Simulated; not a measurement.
Born–Oppenheimer molecular dynamics of GaH$_{3}$OSi (6 atoms, charge 0, multiplicity 1). It starts at the highest image of a converged band. Of that band: Neighbouring images differ by up to 1.3 eV, so the band resolves the path poorly. A vibrational analysis at the climbing image gives one clearly imaginary mode, 1493i cm⁻¹: a first-order saddle point.

All numbers below come from UKS r2SCAN/def2-SVP.

```yaml
ensemble: NVE (velocity Verlet)
time_step: 0.5 fs
steps_asked: 200
starting_velocities_drawn_for: 100 K
seed: 7328
```

First frame:

```xyz
6
Properties=species:S:1:pos:R:3
O 0.312 -1.088 -0.113
Si -0.685 0.530 -0.945
Ga 0.101 0.192 1.196
H -0.845 -1.012 -0.969
H 0.348 1.265 -1.769
H 0.811 0.049 2.554
```

Task: What does the run give?

Result: All steps were run.

* steps done: 200
* time covered: 100 fs
* mean temperature over the second half: 2162 K
* spread of the potential energy over the second half: 48.8 meV per atom
* mean potential energy of the second half above the start: -178.0 meV per atom

The conserved energy stayed within 2 meV per atom of its start (net change 0.24 meV per atom), so the integration is sound. The kinetic energy rose, since the run started high on the potential surface and went downhill. A run of 0.1 ps of so small a system gives no equilibrium averages. The orbitals were unrestricted but ended closed-shell.

Task: What happens to the structure?

Result: Between its relaxed ends the band would form O1–H4 and break Si2–H4. These pairs go: O1–H4 1.44 → 0.89 Å, Si2–H4 1.55 → 2.55 Å. In the last frame they stand as after the step (other bonds may differ from the relaxed reactants and products). Also parted: O1–Ga3 1.84 → 2.37 Å. It ends as one piece, GaH3OSi. Pairs count as bonded within 1.25 times the sum of covalent radii (0.12 Å more for H–H). Another seed would give other details.

Task: How do temperature and energy run in time?

Result: 
```json
{"time (fs)": "0", "T (K)": "100", "potential energy less start (eV)": "0.000", "conserved less start (meV/atom)": "0.00"}
{"time (fs)": "8", "T (K)": "288", "potential energy less start (eV)": "-0.097", "conserved less start (meV/atom)": "0.10"}
{"time (fs)": "16", "T (K)": "2590", "potential energy less start (eV)": "-1.296", "conserved less start (meV/atom)": "-1.37"}
{"time (fs)": "24", "T (K)": "2951", "potential energy less start (eV)": "-1.471", "conserved less start (meV/atom)": "0.51"}
{"time (fs)": "32", "T (K)": "1749", "potential energy less start (eV)": "-0.858", "conserved less start (meV/atom)": "-0.93"}
{"time (fs)": "40", "T (K)": "1697", "potential energy less start (eV)": "-0.831", "conserved less start (meV/atom)": "-0.92"}
{"time (fs)": "48", "T (K)": "1883", "potential energy less start (eV)": "-0.921", "conserved less start (meV/atom)": "0.22"}
{"time (fs)": "56", "T (K)": "1829", "potential energy less start (eV)": "-0.893", "conserved less start (meV/atom)": "0.23"}
{"time (fs)": "64", "T (K)": "2566", "potential energy less start (eV)": "-1.281", "conserved less start (meV/atom)": "-0.99"}
{"time (fs)": "72", "T (K)": "2613", "potential energy less start (eV)": "-1.297", "conserved less start (meV/atom)": "0.37"}
{"time (fs)": "80", "T (K)": "3082", "potential energy less start (eV)": "-1.552", "conserved less start (meV/atom)": "-1.66"}
{"time (fs)": "88", "T (K)": "1539", "potential energy less start (eV)": "-0.746", "conserved less start (meV/atom)": "-0.32"}
{"time (fs)": "96", "T (K)": "1257", "potential energy less start (eV)": "-0.596", "conserved less start (meV/atom)": "0.29"}
```

Time of the run: 24 min on 2 threads of Arm Neoverse N1 (shared host), peak memory 0.21 GiB.
